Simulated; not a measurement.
Compare A (`C[Si](C)(N)F`) with its isomer B (`FCNC[SiH3]`).

Calculated with an electronic-structure code (gas phase, PBE0-D4/def2-TZVP geometries, no zero-point term in ΔE). CBS: MP2 limit from def2 TZ/QZ plus the TZ coupled-cluster correction, frozen cores. Functionals use def2-TZVPP. B3LYP here is the variant with VWN-RPA as its local correlation; programs differ in this. One conformer a species, not always the lowest.

A:

Z-matrix (Å, degrees):
```
C
Si 1 1.856
H 1 1.093 2 110.9
H 1 1.092 2 111.1 3 -120.2
H 1 1.092 2 110.7 3 119.3
C 2 1.856 1 114.8 3 179.0
N 2 1.707 1 108.9 3 56.6
F 2 1.615 1 106.0 3 -64.5
H 6 1.093 2 110.9 1 -178.9
H 6 1.092 2 111.1 1 -58.7
H 6 1.092 2 110.7 1 61.8
H 7 1.007 2 120.9 1 -43.3
H 7 1.007 2 120.9 1 169.1
```

B:

Z-matrix (Å, degrees):
```
C
N 1 1.400
F 1 1.407 2 113.5
H 1 1.092 2 110.2 3 119.0
H 1 1.093 2 110.1 3 -118.5
C 2 1.454 1 116.5 3 62.8
H 2 1.011 1 111.8 3 -68.3
Si 6 1.884 2 111.1 1 174.4
H 6 1.099 2 113.2 1 -61.2
H 6 1.096 2 108.4 1 56.4
H 8 1.485 6 110.8 2 -65.4
H 8 1.487 6 109.7 2 173.5
H 8 1.489 6 109.3 2 54.2
```

Question: Which is lower in electronic energy at CCSD(T)/CBS, and by how much? (An estimate is asked.)

Answer: Computed: A, by 103.3 kcal/mol.

Question: Give E(B) − E(A) in kcal/mol with CCSD/def2-TZVPP, B3LYP, PBE-D4, CCSD(T)/def2-SVP, HF/def2-TZVPP, BLYP-D4, ωB97M-V. (Estimate.)

Answer: The calculation gave: CCSD/def2-TZVPP 101.4, B3LYP 98.6, PBE-D4 95.7, CCSD(T)/def2-SVP 86.9, HF/def2-TZVPP 100.3, BLYP-D4 97.0, ωB97M-V 101.7. None reverses the order clearly.

Question: Does the order hold for the free energy at 298.15 K (harmonic terms from PBE0-D4)? (Estimate.)

Answer: Computed: Yes: G(B) − G(A) = +101.8 kcal/mol, for one conformer each.

Largest T1 diagnostic: 0.011.

From PBE to PBE0 (25 % exact exchange), in def2-TZVPP and without D4, E(B) − E(A) moves by +3.0 kcal/mol. The D4 term adds +0.8 kcal/mol with B3LYP and +0.5 kcal/mol with PBE0; it sums over pairs of atoms, weighted by their polarisabilities, and B3LYP, whose exchange is more repulsive, gets the larger term.

Wall-clock times of runs on species here (13 atoms): PBE-D4/def2-TZVPP single point (2 runs), 2.4 s each; BLYP-D4/def2-TZVPP single point (2 runs), 1.8 to 6 s each; CCSD(T)/def2-SVP single point (2 runs), 4.4 to 14 s each; B97M-V/def2-TZVPP single point (2 runs), 6.5 to 17 s each; PBE0-D4/def2-TZVP relaxation (2 runs), 25 to 46 s each; PBE0-D4/def2-TZVP vibrational analysis (2 runs), 2.5 to 6.8 min each. They ran on 4 threads of Arm Neoverse V2 or Intel Xeon at 2.8 GHz (where recorded). Some hosts were shared with other jobs. The program was a development build.
